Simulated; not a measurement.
Results of a calculation; reference values are marked as such.
Ts, 117 electrons, occupied as [Rn] 5f14 6d10 7s2 7p5 (a chosen configuration; the ground configuration is not known). Code: a radial shooting solver on a logarithmic mesh with Libxc functionals. Model: scalar-relativistic Kohn-Sham, PBEsol, spin-polarised, spherical densities, point nucleus; open shells are filled with parallel spins first (spin-orbit coupling, left out, can overturn this in heavy ions); hard spherical wall at 10 bohr.

Radial electron density D(r) = 4 pi r^2 rho(r):

| r (bohr) | D(r) (e/bohr) | spin D(r) |
|---|---|---|
| 0.0005038 | 53.92 | -0.0000506 |
| 0.0005912 | 62.27 | -0.0000574 |
| 0.0006937 | 71.64 | -0.0000645 |
| 0.0008141 | 82.05 | -0.0000716 |
| 0.0009554 | 93.48 | -0.0000782 |
| 0.001121 | 105.8 | -0.0000834 |
| 0.001316 | 118.9 | -0.0000862 |
| 0.001544 | 132.6 | -0.0000846 |
| 0.001812 | 146.2 | -0.0000759 |
| 0.002126 | 159.5 | -0.0000562 |
| 0.002475 | 171.0 | -0.0000221 |
| 0.002905 | 181.3 | 0.0000377 |
| 0.003409 | 188.9 | 0.000133 |
| 0.004 | 192.9 | 0.000279 |
| 0.004694 | 192.8 | 0.000495 |
| 0.005509 | 188.4 | 0.000808 |
| 0.006465 | 180.4 | 0.00125 |
| 0.007586 | 170.4 | 0.00184 |
| 0.008903 | 160.8 | 0.00262 |
| 0.01045 | 155.0 | 0.00358 |
| 0.01226 | 156.4 | 0.00468 |
| 0.01439 | 167.4 | 0.00581 |
| 0.01688 | 187.7 | 0.00673 |
| 0.01981 | 213.3 | 0.00712 |
| 0.02325 | 236.7 | 0.00660 |
| 0.02729 | 249.3 | 0.00496 |
| 0.03202 | 245.2 | 0.00238 |
| 0.03758 | 226.6 | -0.000243 |
| 0.04409 | 205.0 | -0.00136 |
| 0.05175 | 196.2 | 0.000465 |
| 0.06072 | 208.8 | 0.00519 |
| 0.07069 | 233.1 | 0.00995 |
| 0.08296 | 249.7 | 0.0111 |
| 0.09735 | 238.1 | 0.00630 |
| 0.1142 | 203.8 | 0.0000969 |
| 0.1341 | 176.0 | 0.00121 |
| 0.1573 | 177.1 | 0.0117 |
| 0.1846 | 194.2 | 0.0198 |
| 0.2167 | 191.4 | 0.0128 |
| 0.2543 | 154.1 | 0.0000546 |
| 0.2984 | 107.8 | 0.00674 |
| 0.3501 | 84.49 | 0.0316 |
| 0.4109 | 84.86 | 0.0370 |
| 0.4822 | 85.48 | 0.00865 |
| 0.5659 | 73.10 | -0.00400 |
| 0.664 | 54.55 | 0.0404 |
| 0.7793 | 39.92 | 0.0948 |
| 0.9145 | 30.82 | 0.0794 |
| 1.073 | 24.07 | 0.00431 |
| 1.259 | 17.85 | -0.0238 |
| 1.478 | 12.46 | 0.0752 |
| 1.734 | 8.452 | 0.265 |
| 2.019 | 5.867 | 0.427 |
| 2.369 | 4.026 | 0.492 |
| 2.78 | 2.705 | 0.437 |
| 3.263 | 1.696 | 0.311 |
| 3.829 | 0.9440 | 0.178 |
| 4.493 | 0.4472 | 0.0814 |
| 5.273 | 0.1755 | 0.0293 |
| 6.188 | 0.05577 | 0.00814 |
| 7.261 | 0.01353 | 0.00164 |
| 8.521 | 0.002007 | 0.000195 |

D(r) has 5 maxima, at r = 0.00430, 0.0284, 0.0850, 0.198, 0.452 bohr, and minima at 0.0110, 0.0513, 0.144, 0.373 bohr, inside which lie 1.76, 10.41, 30.23, 62.92 electrons.

Time and hardware: the run behind this took 0.41 s of wall time on one thread (processor not recorded).
